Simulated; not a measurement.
Input (CCSD(T)/aug-cc-pV(D+d)Z):
A basis named .json is the Basis Set Exchange file of that set.

Input:
```yaml
crystal:
  periodic: [false, false, false]
  atoms:
    - {symbol: Si, position_ang: [2.34761147, -0.10348747, 0.75809468]}
    - {symbol: Si, position_ang: [0.13725096, -0.01916025, 0.01919911]}
    - {symbol: Cl, position_ang: [-0.48938209, -0.85754428, -1.84265777]}
    - {symbol: Cl, position_ang: [-1.23811529, -0.93049147, 1.36230491]}
    - {symbol: Cl, position_ang: [-0.62344706, 1.96073402, -0.14647309]}
    - {symbol: H, position_ang: [2.38052178, -1.58998005, 0.39867632]}
    - {symbol: H, position_ang: [2.79745959, 0.37117749, -0.62474830]}
basis:
  gaussian:
    orbitals: aug-cc-pV_D+d_Z.json
total_charge: -1
magnetization: {spin_polarized: false}
correlation: {method: ccsd_t, electrons: outside_noble_gas}
output: {forces: true}
```

Output:

```
Functional definition: HF
integrals: 0.71 GiB planned
1762 factors; integrals over basis functions are off by at most 7.0e-4 eV
1.07 GiB of device memory are held for the factors and their scratch space
mean field: 1.41 GiB planned
mean field evaluation 1: about -53270.5748 eV, gradient 2.4e1 eV
mean field evaluation 2: about -53270.6603 eV, gradient 2.4e1 eV
mean field evaluation 4: about -53272.8083 eV, gradient 2.7e0 eV
mean field evaluation 8: about -53272.8706 eV, gradient 2.4e-1 eV
mean field evaluation 16: about -53270.5745 eV, gradient 2.4e1 eV
mean field -53272.87115688 eV, -1957.7419053664 hartree, gradient 2.7e-6 eV, S^2 0.000000; 0 other end points of the search recorded, 0 dependent functions left out
25 core orbitals not correlated
reference -53272.87115688 eV, -1957.7419053664 hartree; 16, 16 occupied and 137, 137 virtual orbitals, 1762 factors
densities: 7.81 GiB planned
second order -18.12716574 eV of doubles, -0.00000000 eV of singles
coupled cluster: 3.07 GiB planned
cycle   1  -19.26877731 eV  change    -1.1e0 eV  update   1.1e-1
cycle   2  -19.73411316 eV  change   -4.7e-1 eV  update   3.2e-2
cycle   3  -19.82012935 eV  change   -8.6e-2 eV  update   1.6e-2
cycle   4  -19.81456398 eV  change    5.6e-3 eV  update   4.6e-3
cycle   5  -19.81196322 eV  change    2.6e-3 eV  update   1.8e-3
cycle   6  -19.81166247 eV  change    3.0e-4 eV  update   6.5e-4
cycle   7  -19.81174215 eV  change   -8.0e-5 eV  update   2.5e-4
cycle   8  -19.81182687 eV  change   -8.5e-5 eV  update   9.7e-5
cycle   9  -19.81183757 eV  change   -1.1e-5 eV  update   3.7e-5
cycle  10  -19.81182156 eV  change    1.6e-5 eV  update   1.5e-5
cycle  11  -19.81182147 eV  change    9.6e-8 eV  update   5.5e-6
perturbative correction -0.71991824 eV, -0.0264565075 hartree
the calculation of the forces begins
1.07 GiB of device memory are held for the factors and their scratch space
Total energy: -53293.40289659 eV, -1958.4964328839 hartree
Atom 0 at     2.347611    -0.103487     0.758095 Å, force     0.111875     0.068887     0.177584 eV/Å
Atom 1 at     0.137251    -0.019160     0.019199 Å, force     0.163134    -0.021604     0.025061 eV/Å
Atom 2 at    -0.489382    -0.857544    -1.842658 Å, force    -0.049047    -0.087297    -0.187266 eV/Å
Atom 3 at    -1.238115    -0.930491     1.362305 Å, force    -0.167304    -0.112688     0.155702 eV/Å
Atom 4 at    -0.623447     1.960734    -0.146473 Å, force    -0.093236     0.235707    -0.026107 eV/Å
Atom 5 at     2.380522    -1.589980     0.398676 Å, force    -0.005091    -0.146773    -0.017552 eV/Å
Atom 6 at     2.797460     0.371177    -0.624748 Å, force     0.039670     0.063767    -0.127422 eV/Å
Dipole moment:    -0.738265     0.033597    -0.236384 e Å
```
